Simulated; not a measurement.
All-electron atom: Bk91+ in [He] 2s2 2p2 (the NIST ground configuration). All-electron calculation, Dirac Kohn-Sham, LB94 model potential, spin-unpolarised, spherical densities, finite nucleus; open shells fill j = l - 1/2 first; Fermi nuclear charge, rms radius 5.82 fm (estimated from 0.836 A^(1/3) + 0.57 fm). Program: a radial shooting solver on a logarithmic mesh with Libxc functionals.

Normalised radial functions P(r) = r R(r) (large component), r in bohr:

| r | 2s1/2 | 2p1/2 |
|---|---|---|
| 0.0005693 | 0.9688 | 0.1649 |
| 0.0007472 | 1.1527 | 0.2084 |
| 0.0009887 | 1.3672 | 0.2658 |
| 0.001308 | 1.6046 | 0.3405 |
| 0.001731 | 1.8569 | 0.4393 |
| 0.00229 | 2.1084 | 0.5711 |
| 0.00303 | 2.3317 | 0.7480 |
| 0.004009 | 2.4835 | 0.9858 |
| 0.005263 | 2.5032 | 1.2927 |
| 0.006963 | 2.3126 | 1.7047 |
| 0.009213 | 1.8180 | 2.2258 |
| 0.01219 | 0.9446 | 2.8475 |
| 0.01613 | -0.3172 | 3.5204 |
| 0.02134 | -1.8444 | 4.1322 |
| 0.02824 | -3.3293 | 4.5023 |
| 0.03706 | -4.2961 | 4.4341 |
| 0.04904 | -4.3910 | 3.8024 |
| 0.06489 | -3.5028 | 2.7009 |
| 0.08585 | -2.0897 | 1.4905 |
| 0.1136 | -0.8670 | 0.5874 |
| 0.1503 | -0.2254 | 0.1479 |

2s1/2: eigenvalue -36060 eV, 1 radial node at r = 0.0151 bohr, <r> = 0.0506 bohr, 90 % of the charge inside 0.0802 bohr. 2p1/2: eigenvalue -35618 eV, 0 radial nodes, <r> = 0.0404 bohr, 90 % of the charge inside 0.0686 bohr.

The calculation behind this took 0.05 s of wall time on one thread (processor not recorded).
